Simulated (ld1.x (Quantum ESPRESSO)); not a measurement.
# xenon: TM pseudisation with LDA (PZ), fully relativistic reference atom.

Input for ld1.x (Quantum ESPRESSO) 7.5:

```
&input
   title='Xe', zed=54., rel=2, dft='PZ', iswitch=3,
   config='[Kr] 4d10 5s2 5p6', rel_dist='average',
   nld=5, rlderiv=1.35, eminld=-16.0, emaxld=5.0, deld=0.04
 /
 &inputp
   pseudotype=2, tm=.true., lloc=2,
   nlcc=.true., rcore=0.50,
   file_pseudopw='Xe.UPF', file_wfcaegen='ae.wfc', file_wfcncgen='nc.wfc', file_beta='beta', file_chi='chi'
 /
3
4S  1  0   2.00   0.00  0.85  0.85  0.0
4P  2  1   6.00   0.00  0.90  0.90  0.0
4D  3  2  10.00   0.00  1.25  1.25  0.0
 &test
   configts(1)='4s2 4p6 4d10 5s2 5p6'
 /
```

Command:

```bash
ld1.x < Xe.in > Xe.out
```

Output (shortened: banner, matrices, multipoles, cross overlaps and the repeated all-electron block are left out):

```
Program LD1 v.7.5
     --------------------------- All-electron run ----------------------------

     Xe
     dirac relativistic calculation

     atomic number is 54.00
     dft =PZ   lsd =0 sic =0 latt =0  beta=0.20 tr2=1.0E-14
     Exchange-correlation= PZ
                           (   1   1   0   0   0   0   0)
     mesh =1249 r(mesh) = 100.58629 a.u. xmin = -7.00 dx = 0.01250
     1 Ry =  13.60569312 eV, c = 137.03599908

     n l j   nl                  e(Ry)          e(Ha)          e(eV)
     Spin orbit split results
     1 0 0.5 1S 1( 2.00)     -2521.7140     -1260.8570    -34309.6668
     2 0 0.5 2S 1( 2.00)      -392.3939      -196.1970     -5338.7911
     2 1 0.5 2P 1( 2.00)      -368.8337      -184.4169     -5018.2382
     2 1 1.5 2P 1( 4.00)      -345.0056      -172.5028     -4694.0398
     3 0 0.5 3S 1( 2.00)       -80.2282       -40.1141     -1091.5603
     3 1 0.5 3P 1( 2.00)       -70.4187       -35.2094      -958.0955
     3 1 1.5 3P 1( 4.00)       -65.8949       -32.9475      -896.5464
     4 0 0.5 4S 1( 2.00)       -14.4626        -7.2313      -196.7740
     4 1 0.5 4P 1( 2.00)       -10.9879        -5.4940      -149.4986
     4 1 1.5 4P 1( 4.00)       -10.0775        -5.0387      -137.1108
     3 2 1.5 3D 1( 4.00)       -48.5697       -24.2849      -660.8245
     3 2 2.5 3D 1( 6.00)       -47.6126       -23.8063      -647.8018
     4 2 1.5 4D 1( 4.00)        -4.4512        -2.2256       -60.5622
     4 2 2.5 4D 1( 6.00)        -4.3045        -2.1523       -58.5660
     5 0 0.5 5S 1( 2.00)        -1.4669        -0.7334       -19.9576
     5 1 0.5 5P 1( 2.00)        -0.6811        -0.3406        -9.2668
     5 1 1.5 5P 1( 4.00)        -0.5879        -0.2940        -7.9989
     Averaged results
     1 0     1S 1( 2.00)     -2521.7140     -1260.8570    -34309.6668
     2 0     2S 1( 2.00)      -392.3939      -196.1970     -5338.7911
     2 1     2P 1( 6.00)      -352.9483      -176.4741     -4802.1059
     3 0     3S 1( 2.00)       -80.2282       -40.1141     -1091.5603
     3 1     3P 1( 6.00)       -67.4029       -33.7014      -917.0627
     4 0     4S 1( 2.00)       -14.4626        -7.2313      -196.7740
     4 1     4P 1( 6.00)       -10.3810        -5.1905      -141.2401
     3 2     3D 1(10.00)       -47.9954       -23.9977      -653.0109
     4 2     4D 1(10.00)        -4.3632        -2.1816       -59.3645
     5 0     5S 1( 2.00)        -1.4669        -0.7334       -19.9576
     5 1     5P 1( 6.00)        -0.6190        -0.3095        -8.4215

     final scf error:  2.8E-15 reached in  32 iterations

     Etot =  -14888.653566 Ry,   -7444.326783 Ha, -202570.451436 eV

     Ekin =   15814.414721 Ry,    7907.207360 Ha,  215166.073611 eV
     Encl =  -36215.399844 Ry,  -18107.699922 Ha, -492735.616600 eV
     Eh   =    5874.732263 Ry,    2937.366131 Ha,   79929.804348 eV
     Exc  =    -362.400706 Ry,    -181.200353 Ha,   -4930.712795 eV

     normalization and overlap integrals

     s(1S/1S) =  1.000000  <r> =   0.0267  <r2> =    0.0010  r(max) =   0.0172
     s(2S/2S) =  1.000000  <r> =   0.1143  <r2> =    0.0155  r(max) =   0.0976
     s(2P/2P) =  1.000000  <r> =   0.0962  <r2> =    0.0114  r(max) =   0.0751
     s(2P/2P) =  1.000000  <r> =   0.1020  <r2> =    0.0127  r(max) =   0.0789
     s(3S/3S) =  1.000000  <r> =   0.3065  <r2> =    0.1075  r(max) =   0.2790
     s(3P/3P) =  1.000000  <r> =   0.2965  <r2> =    0.1022  r(max) =   0.2654
     s(3P/3P) =  1.000000  <r> =   0.3082  <r2> =    0.1102  r(max) =   0.2756
     s(4S/4S) =  1.000000  <r> =   0.7170  <r2> =    0.5810  r(max) =   0.6610
     s(4P/4P) =  1.000000  <r> =   0.7460  <r2> =    0.6344  r(max) =   0.6777
     s(4P/4P) =  1.000000  <r> =   0.7743  <r2> =    0.6834  r(max) =   0.7036
     s(3D/3D) =  1.000000  <r> =   0.2789  <r2> =    0.0921  r(max) =   0.2228
     s(3D/3D) =  1.000000  <r> =   0.2826  <r2> =    0.0944  r(max) =   0.2284
     s(4D/4D) =  1.000000  <r> =   0.8715  <r2> =    0.8877  r(max) =   0.7397
     s(4D/4D) =  1.000000  <r> =   0.8826  <r2> =    0.9105  r(max) =   0.7490
     s(5S/5S) =  1.000000  <r> =   1.8559  <r2> =    3.9054  r(max) =   1.6258
     s(5P/5P) =  1.000000  <r> =   2.2283  <r2> =    5.7314  r(max) =   1.8423
     s(5P/5P) =  1.000000  <r> =   2.3513  <r2> =    6.3941  r(max) =   1.9368

     ------------------------ End of All-electron run ------------------------

     --------------------- Generating NC pseudopotential ---------------------

      Generating local pot.: lloc=2, j= 1.50, matching radius rcloc =   1.2500

      Generating local pot.: lloc=2, j= 2.50, matching radius rcloc =   1.2500

      Computing core charge for nlcc:

       r > 0.50 : true rho core
       r < 0.50 : rho core = a sin(br)/r    a=  57.14  b=   5.37

      Integrated core pseudo-charge :  14.52

     Fully relativistic calculation: |psi|^2

     Wfc 4S LC norm =  0.99925824 SC norm =  0.00074044 missing  0.00000133

     Wfc 4P LC norm =  0.99932125 SC norm =  0.00067789 missing  0.00000086

     Wfc 4P LC norm =  0.99936125 SC norm =  0.00063521 missing  0.00000353

      Wfc   4S  rcut= 0.849  Using Troullier-Martins method

      Wfc   4P  rcut= 0.892  Using Troullier-Martins method

      Wfc   4P  rcut= 0.892  Using Troullier-Martins method

     ------------------- End of pseudopotential generation -------------------

     Computing logarithmic derivative in   1.35633
     Computing logarithmic derivative in   1.35633
     Computing the partial wave expansion
     R is outside the sphere for l=    0 j= 0.50
     R is outside the sphere for l=    1 j= 0.50
     R is outside the sphere for l=    1 j= 1.50
       no projector for channel:   2
       no projector for channel:   2

     ---------------------- Testing the pseudopotential ----------------------

     Xe
     dirac relativistic calculation

     atomic number is 54.00   valence charge is 26.00
     dft =PZ   lsd =0 sic =0 latt =0  beta=0.20 tr2=1.0E-14
     mesh =1249 r(mesh) = 100.58629 xmin = -7.00 dx = 0.01250

     n l  j  nl             e AE (Ry)       e PS (Ry)    De AE-PS (Ry)
     1 0 0.5 4S   1( 2.00)      -14.46262      -14.46290        0.00028
     2 1 0.5 4P   1( 2.00)      -10.98795      -10.98800        0.00006
     2 1 1.5 4P   1( 4.00)      -10.07746      -10.07778        0.00033
     3 2 1.5 4D   1( 4.00)       -4.45124       -4.36258       -0.08866  !
     3 2 2.5 4D   1( 6.00)       -4.30452       -4.36258        0.05806  !
     2 0 0.5 5S   1( 2.00)       -1.46686       -1.50768        0.04082  !
     3 1 0.5 5P   1( 2.00)       -0.68110       -0.68440        0.00330
     3 1 1.5 5P   1( 4.00)       -0.58791       -0.59382        0.00592  !

     eps = 3.8E-15  iter = 14

     Etot =  -14888.653566 Ry,   -7444.326783 Ha, -202570.451436 eV
     Etotps =  -688.317091 Ry,    -344.158545 Ha,   -9365.031111 eV

     Ekin =     237.802507 Ry,     118.901254 Ha,    3235.467938 eV
     Encl =   -1406.493690 Ry,    -703.246845 Ha,  -19136.321520 eV
     Ehrt =     530.289031 Ry,     265.144516 Ha,    7214.949827 eV
     Ecxc =     -83.108859 Ry,     -41.554429 Ha,   -1130.753629 eV
     (Ecc =     -27.675495 Ry,     -13.837748 Ha,    -376.544295 eV)
     Epseu=      33.193919 Ry,      16.596959 Ha,     451.626273 eV

     ---------------------- End of pseudopotential test ----------------------
```

The potential misses its own reference levels by up to 1.2 eV, so it is not fit for use. ld1.x takes every shell without a wave as core, so the model core holds the 5p, 5s electrons as well and exchange and correlation see them twice. This cancels in the reference configuration, but the file is broken for other ones, and its errors say nothing about a proper core correction.

Generation and configuration tests took about 1.5 s on one core of a shared server CPU.

Transferability test of the new file with ld1.x, input:

```
&input
   title='Xe', zed=54., rel=2, dft='PZ', iswitch=2,
   config='[Kr] 4d10 5s2 5p6', rel_dist='average'
 /
 &test
   file_pseudo='Xe.UPF', nconf=8,
   configts(1)='4s2 4p6 4d10 5s2 5p6',
   configts(2)='4s2 4p6 4d10 5s2 5p5',
   configts(3)='4s2 4p6 4d10 5s2 5p4',
   configts(4)='4s2 4p6 4d10 5s2 5p3',
   configts(5)='4s2 4p5 4d10 5s2 5p6',
   configts(6)='4s2 4p6 4d10 5s2 5p5.5',
   configts(7)='4s2 4p6 4d10 5s1 5p6',
   configts(8)='4s2 4p6 4d10 5s2 5p2'
 /
```

```bash
ld1.x < Xe.test.in > Xe.test.out
```

Pseudopotential blocks of its output, shortened (energy terms left out):

```
     ---------------------- Testing the pseudopotential ----------------------

     n l  j  nl             e AE (Ry)       e PS (Ry)    De AE-PS (Ry)
     1 0 0.5 4S   1( 2.00)      -14.46262      -14.46290        0.00028
     2 1 0.5 4P   1( 2.00)      -10.98795      -10.98800        0.00006
     2 1 1.5 4P   1( 4.00)      -10.07746      -10.07778        0.00033
     3 2 1.5 4D   1( 4.00)       -4.45124       -4.36258       -0.08866  !
     3 2 2.5 4D   1( 6.00)       -4.30452       -4.36258        0.05806  !
     2 0 0.5 5S   1( 2.00)       -1.46686       -1.50768        0.04082  !
     3 1 0.5 5P   1( 2.00)       -0.68110       -0.68440        0.00330
     3 1 1.5 5P   1( 4.00)       -0.58791       -0.59382        0.00592  !

     eps = 3.8E-15  iter = 14

     Etot =  -14888.653566 Ry,   -7444.326783 Ha, -202570.451436 eV
     Etotps =  -688.317091 Ry,    -344.158545 Ha,   -9365.031111 eV

     ---------------------- End of pseudopotential test ----------------------

          ---------------------- Testing the pseudopotential ----------------------

     n l  j  nl             e AE (Ry)       e PS (Ry)    De AE-PS (Ry)
     1 0 0.5 4S   1( 2.00)      -15.20333      -15.21650        0.01316  !
     2 1 0.5 4P   1( 2.00)      -11.72827      -11.74115        0.01288  !
     2 1 1.5 4P   1( 4.00)      -10.81742      -10.83050        0.01308  !
     3 2 1.5 4D   1( 4.00)       -5.18916       -5.11302       -0.07614  !
     3 2 2.5 4D   1( 6.00)       -5.04221       -5.11302        0.07080  !
     2 0 0.5 5S   1( 2.00)       -2.15378       -2.21148        0.05770  !
     3 1 0.5 5P   1( 1.67)       -1.33477       -1.35449        0.01971  !
     3 1 1.5 5P   1( 3.33)       -1.23036       -1.25356        0.02320  !

     eps = 5.4E-15  iter = 15

     Etot =  -14887.717540 Ry,   -7443.858770 Ha, -202557.716149 eV
     Etotps =  -687.367651 Ry,    -343.683826 Ha,   -9352.113326 eV
     dEtot_ae =       0.936026 Ry
     dEtot_ps =       0.949440 Ry,   Delta E=      -0.013413 Ry

     ---------------------- End of pseudopotential test ----------------------

          ---------------------- Testing the pseudopotential ----------------------

     n l  j  nl             e AE (Ry)       e PS (Ry)    De AE-PS (Ry)
     1 0 0.5 4S   1( 2.00)      -16.03453      -16.05890        0.02437  !
     2 1 0.5 4P   1( 2.00)      -12.55876      -12.58274        0.02398  !
     2 1 1.5 4P   1( 4.00)      -11.64721      -11.67131        0.02410  !
     3 2 1.5 4D   1( 4.00)       -6.01540       -5.95001       -0.06539  !
     3 2 2.5 4D   1( 6.00)       -5.86806       -5.95001        0.08195  !
     2 0 0.5 5S   1( 2.00)       -2.90753       -2.98354        0.07601  !
     3 1 0.5 5P   1( 1.33)       -2.05286       -2.09026        0.03740  !
     3 1 1.5 5P   1( 2.67)       -1.93671       -1.97865        0.04194  !

     eps = 5.7E-15  iter = 15

     Etot =  -14886.101995 Ry,   -7443.050997 Ha, -202535.735539 eV
     Etotps =  -685.721028 Ry,    -342.860514 Ha,   -9329.709869 eV
     dEtot_ae =       2.551571 Ry
     dEtot_ps =       2.596063 Ry,   Delta E=      -0.044492 Ry

     ---------------------- End of pseudopotential test ----------------------

          ---------------------- Testing the pseudopotential ----------------------

     n l  j  nl             e AE (Ry)       e PS (Ry)    De AE-PS (Ry)
     1 0 0.5 4S   1( 2.00)      -16.94189      -16.97606        0.03417  !
     2 1 0.5 4P   1( 2.00)      -13.46501      -13.49868        0.03366  !
     2 1 1.5 4P   1( 4.00)      -12.55242      -12.58609        0.03367  !
     3 2 1.5 4D   1( 4.00)       -6.91540       -6.85929       -0.05611  !
     3 2 2.5 4D   1( 6.00)       -6.76747       -6.85929        0.09182  !
     2 0 0.5 5S   1( 2.00)       -3.71472       -3.81109        0.09637  !
     3 1 0.5 5P   1( 1.00)       -2.82308       -2.88009        0.05701  !
     3 1 1.5 5P   1( 2.00)       -2.69468       -2.75752        0.06284  !

     eps = 3.0E-15  iter = 15

     Etot =  -14883.749483 Ry,   -7441.874742 Ha, -202503.727986 eV
     Etotps =  -683.318075 Ry,    -341.659038 Ha,   -9297.016035 eV
     dEtot_ae =       4.904083 Ry
     dEtot_ps =       4.999016 Ry,   Delta E=      -0.094933 Ry

     ---------------------- End of pseudopotential test ----------------------

          ---------------------- Testing the pseudopotential ----------------------

     n l  j  nl             e AE (Ry)       e PS (Ry)    De AE-PS (Ry)
     1 0 0.5 4S   1( 2.00)      -15.88093      -15.88031       -0.00062
     2 1 0.5 4P   1( 1.67)      -12.38617      -12.38543       -0.00074
     2 1 1.5 4P   1( 3.33)      -11.45624      -11.45623       -0.00001
     3 2 1.5 4D   1( 4.00)       -5.76755       -5.67474       -0.09281  !
     3 2 2.5 4D   1( 6.00)       -5.61378       -5.67474        0.06097  !
     2 0 0.5 5S   1( 2.00)       -2.31522       -2.37626        0.06104  !
     3 1 0.5 5P   1( 2.00)       -1.44905       -1.46250        0.01345  !
     3 1 1.5 5P   1( 4.00)       -1.33206       -1.35021        0.01816  !

     eps = 8.1E-15  iter = 16

     Etot =  -14877.591467 Ry,   -7438.795734 Ha, -202419.943912 eV
     Etotps =  -677.254164 Ry,    -338.627082 Ha,   -9214.512325 eV
     dEtot_ae =      11.062099 Ry
     dEtot_ps =      11.062927 Ry,   Delta E=      -0.000828 Ry

     ---------------------- End of pseudopotential test ----------------------

          ---------------------- Testing the pseudopotential ----------------------

     n l  j  nl             e AE (Ry)       e PS (Ry)    De AE-PS (Ry)
     1 0 0.5 4S   1( 2.00)      -14.82042      -14.82735        0.00693  !
     2 1 0.5 4P   1( 2.00)      -11.34559      -11.35227        0.00668  !
     2 1 1.5 4P   1( 4.00)      -10.43496      -10.44187        0.00692  !
     3 2 1.5 4D   1( 4.00)       -4.80790       -4.72572       -0.08218  !
     3 2 2.5 4D   1( 6.00)       -4.66109       -4.72572        0.06463  !
     2 0 0.5 5S   1( 2.00)       -1.80080       -1.84990        0.04910  !
     3 1 0.5 5P   1( 1.83)       -0.99883       -1.01019        0.01136  !
     3 1 1.5 5P   1( 3.67)       -0.90010       -0.91449        0.01439  !

     eps = 4.1E-15  iter = 15

     Etot =  -14888.266383 Ry,   -7444.133191 Ha, -202565.183538 eV
     Etotps =  -687.925333 Ry,    -343.962667 Ha,   -9359.700973 eV
     dEtot_ae =       0.387183 Ry
     dEtot_ps =       0.391758 Ry,   Delta E=      -0.004575 Ry

     ---------------------- End of pseudopotential test ----------------------

          ---------------------- Testing the pseudopotential ----------------------

     n l  j  nl             e AE (Ry)       e PS (Ry)    De AE-PS (Ry)
     1 0 0.5 4S   1( 2.00)      -15.30240      -15.32462        0.02222  !
     2 1 0.5 4P   1( 2.00)      -11.82669      -11.84811        0.02142  !
     2 1 1.5 4P   1( 4.00)      -10.91533      -10.93639        0.02106  !
     3 2 1.5 4D   1( 4.00)       -5.28398       -5.21448       -0.06950  !
     3 2 2.5 4D   1( 6.00)       -5.13672       -5.21448        0.07777  !
     2 0 0.5 5S   1( 1.00)       -2.20751       -2.26843        0.06092  !
     3 1 0.5 5P   1( 2.00)       -1.37830       -1.39822        0.01992  !
     3 1 1.5 5P   1( 4.00)       -1.27090       -1.29403        0.02312  !

     eps = 5.9E-15  iter = 17

     Etot =  -14886.822798 Ry,   -7443.411399 Ha, -202545.542566 eV
     Etotps =  -686.435642 Ry,    -343.217821 Ha,   -9339.432695 eV
     dEtot_ae =       1.830768 Ry
     dEtot_ps =       1.881449 Ry,   Delta E=      -0.050681 Ry

     ---------------------- End of pseudopotential test ----------------------

          ---------------------- Testing the pseudopotential ----------------------

     n l  j  nl             e AE (Ry)       e PS (Ry)    De AE-PS (Ry)
     1 0 0.5 4S   1( 2.00)      -17.91628      -17.95925        0.04296  !
     2 1 0.5 4P   1( 2.00)      -14.43788      -14.48020        0.04232  !
     2 1 1.5 4P   1( 4.00)      -13.52384      -13.56602        0.04218  !
     3 2 1.5 4D   1( 4.00)       -7.87985       -7.83198       -0.04786  !
     3 2 2.5 4D   1( 6.00)       -7.73115       -7.83198        0.10083  !
     2 0 0.5 5S   1( 2.00)       -4.56661       -4.68649        0.11988  !
     3 1 0.5 5P   1( 0.67)       -3.63710       -3.71685        0.07976  !
     3 1 1.5 5P   1( 1.33)       -3.49593       -3.58307        0.08714  !

     eps = 4.5E-15  iter = 13

     Etot =  -14880.612579 Ry,   -7440.306289 Ha, -202461.048226 eV
     Etotps =  -680.108746 Ry,    -340.054373 Ha,   -9253.350887 eV
     dEtot_ae =       8.040988 Ry
     dEtot_ps =       8.208345 Ry,   Delta E=      -0.167357 Ry

     ---------------------- End of pseudopotential test ----------------------
```
